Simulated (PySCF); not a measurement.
**L and K shells in Cu(AsMe3)(CN)**

Compound: Cu(AsMe3)(CN), C₄H₉AsCuN (singlet state).
Structure used (PBE0-D3(BJ)/def2-SVP), in Å, numbered top down from 1:
```xyz
16
C4H9AsCuN angstrom
Cu     0.0110   -0.0163   -2.2919
As    -0.0052   -0.0102    0.0107
C     -1.7409   -0.1732    0.8614
C      1.0025   -1.4152    0.8898
C      0.7081    1.5800    0.8618
H     -1.6385   -0.1716    1.9561
H     -2.2150   -1.1100    0.5374
H     -2.3777    0.6658    0.5489
H      0.6023   -2.3933    0.5891
H      2.0527   -1.3576    0.5730
H      0.9422   -1.3107    1.9826
H      1.7537    1.7181    0.5533
H      0.1301    2.4555    0.5346
H      0.6555    1.4921    1.9565
C      0.0322   -0.0043   -4.1661
N      0.0526    0.0169   -5.3308
```

Computed, not measured: PySCF 2.14.0, delta-SCF UKS SCAN, pcX-2 on the ionised atom (unc-x2c-TZVPall on a metal), pcseg-1 elsewhere, spin-free X2C. Binding energies are ΔSCF values: E(core-ionised, relaxed orbitals) − E(ground state) at a fixed geometry, referred to the vacuum level. Spin–orbit and ligand-field terms were added within each 2p shell after the spin-free SCF. The splitting includes the ligand field, and 2p3/2 is the mean of two sublevels.

```csv
atom,mean of the 2p shell (eV),splitting (eV)
Cu1,945.092,20.653
```

Problem. Where do the two lines of each doublet lie?

Solution. 2p3/2 = mean − splitting/3 and 2p1/2 = mean + 2 × splitting/3:

```json
{"atom": "Cu1", "environment": "copper bonded to As and C", "2p3/2 (eV)": "938.21", "2p1/2 (eV)": "958.86"}
```

Problem. And the 1s levels of the other atoms?

Solution. C15 (carbon bonded to Cu and N) 289.52 eV; C3/C4/C5 (carbon bonded to As and 3 H) 291.36 eV; N16 (nitrogen bonded to C) 402.86 eV.

Atoms equivalent by their bonding share one computed value, that of the first of them. No level of arsenic is listed. Satellites of the metal's 2p lines aren't described. Geometry: PBE0-D3(BJ)/def2-SVP; no solvent, vibrations or thermal averaging. Metal 2p energies of this one-determinant scheme are less reliable than its 1s energies.

Run time: the PySCF run behind this (16 atoms in its input) took 62 s of wall time on one thread of Arm Neoverse V2, with a peak memory of 0.8 GiB. The host was shared with other jobs, which can slow a run.
